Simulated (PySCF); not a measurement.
Species: Br3Si(SH), Br₃HSSi.
SMILES: `S[Si](Br)(Br)Br`

Torsions of this conformer, `[SH:1][Si:2]([Br:3])([Br:4])[Br:5]`: H–S1–Si2–Br3 63°.

The closed-shell ground state was solved at several levels (PySCF, density fitting, gas phase). Isolated species at its PBE0-D3(BJ)/def2-TZVP geometry, gas phase. The calculation is non-relativistic and has no spin–orbit coupling, an omission that weighs most on bromine.

```json
{"level": "B97-2/pcSseg-2", "basis functions": "289", "HOMO (eV)": "-7.87", "LUMO (eV)": "-1.47", "gap (eV)": "6.40", "dipole (D)": "1.02"}
{"level": "KT3/pcSseg-2", "basis functions": "289", "HOMO (eV)": "-6.94", "LUMO (eV)": "-2.35", "gap (eV)": "4.59", "dipole (D)": "0.95"}
{"level": "wB97X-D/pcSseg-2", "basis functions": "289", "HOMO (eV)": "-9.95", "LUMO (eV)": "0.33", "gap (eV)": "10.28", "dipole (D)": "1.02"}
```

Task: What might PBE0/pcSseg-2 (289 basis functions) give for the same quantities?

Result: HOMO -8.12 eV, LUMO -1.43 eV, gap 6.69 eV, dipole 1.03 D.

Task: Over all these levels, which gives the widest orbital gap and which the narrowest?

Result: wB97X-D/pcSseg-2 (range-separated hybrid) has the widest, 10.28 eV, and KT3/pcSseg-2 (GGA) the narrowest, 4.59 eV. From the narrowest to the widest the HOMO moves by -3.01 eV and the LUMO by +2.68 eV.

Task: In the pcSseg-2 basis, how does the gap go with the fixed share of exact exchange?

Result: KT3 (0 %) 4.59 eV; B97-2 (21 %) 6.40 eV; PBE0 (25 %) 6.69 eV. Each rise in the share widens the gap here.

Task: How far do the dipole and the HOMO energy spread over the levels?

Result: The dipole runs from 0.95 to 1.03 D (mean 1.00 D) and the HOMO from -9.95 to -6.94 eV.

Wall times with 6 atoms in the input: KT3/pcSseg-2 NMR shielding, 96 s; B97-2/pcSseg-2 NMR shielding, 98 s; PBE0/pcSseg-2 NMR shielding, 1.8 min; wB97X-D/pcSseg-2 NMR shielding, 2.2 min. They ran on one thread of Arm Neoverse N1. The times give a sense of scale, and aren't a controlled comparison. The hosts were shared with other jobs, which can slow a run.
